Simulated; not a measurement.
Species: Pu62+. Configuration: [Ar] 3d10 4s2 4p2.

Method: scalar-relativistic Kohn-Sham, SCAN, spin-polarised, spherical densities, finite nucleus; open shells are filled with parallel spins first (spin-orbit coupling, left out, can overturn this in heavy ions); meta-GGA in the generalised Kohn-Sham scheme; Fermi nuclear charge, rms radius 5.8948 fm; computed with a radial shooting solver on a logarithmic mesh with Libxc functionals.

Energy parts (eV):
part                       energy
total                  -714816.66
kinetic                 862347.58
electron-nucleus      -1682386.35
Hartree                 114496.91
exchange-correlation     -9274.79

Orbitals (lengths in bohr, moments of r in powers of bohr; <r^-3> diverges for s and p1/2):
| orbital | occ. | eigenvalue (eV) | <r^-3> | <r^4> | <r^2> |
|---|---|---|---|---|---|
| 1s up | 1 | -126135.7 | - | 1.747e-07 | 0.0002463 |
| 1s down | 1 | -126132.5 | - | 1.747e-07 | 0.0002463 |
| 2s up | 1 | -26871.22 | - | 0.00002345 | 0.003653 |
| 2s down | 1 | -26869.20 | - | 0.00002344 | 0.003653 |
| 2p up | 3 | -22829.69 | 52330 | 0.00002172 | 0.003299 |
| 2p down | 3 | -22826.60 | 52320 | 0.00002172 | 0.003298 |
| 3s up | 1 | -9478.328 | - | 0.0007676 | 0.02267 |
| 3s down | 1 | -9475.739 | - | 0.0007666 | 0.02266 |
| 3p up | 3 | -8343.143 | 13400 | 0.0009026 | 0.02419 |
| 3p down | 3 | -8339.894 | 13390 | 0.0009003 | 0.02417 |
| 3d up | 5 | -7428.169 | 1467 | 0.0006719 | 0.01989 |
| 3d down | 5 | -7424.267 | 1467 | 0.0006700 | 0.01988 |
| 4s up | 1 | -4646.977 | - | 0.01053 | 0.08728 |
| 4s down | 1 | -4625.531 | - | 0.01051 | 0.08717 |
| 4p up | 2 | -4219.729 | 4759 | 0.01280 | 0.09571 |

The highest occupied level is 4p up at -4219.7 eV. For comparison, the ionisation energy in NIST's Atomic Spectra Database is 4496 eV (theoretical). In exact Kohn-Sham theory the highest level is minus the ionisation energy; the functional's error, spin-orbit coupling or QED terms that a run lacks, the filling of open shells and the uncertainty of a tabulated value can all part the two. The electron density at the nucleus is 8.035e+06 e/bohr^3 (large components only). The density falls to 0.001 e/bohr^3 at r = 0.73 bohr. The spin density at the nucleus is -13.4 e/bohr^3 (1s -76.4, 2s 48.3, 3s 146.3, 4s -131.6). Spin moment in Bohr magnetons: 2.

Empty levels of this run are not shown, since the potential may be unsettled where no density lies.

Cost: the calculation behind this took 0.41 s (wall time) on one thread (processor not recorded).
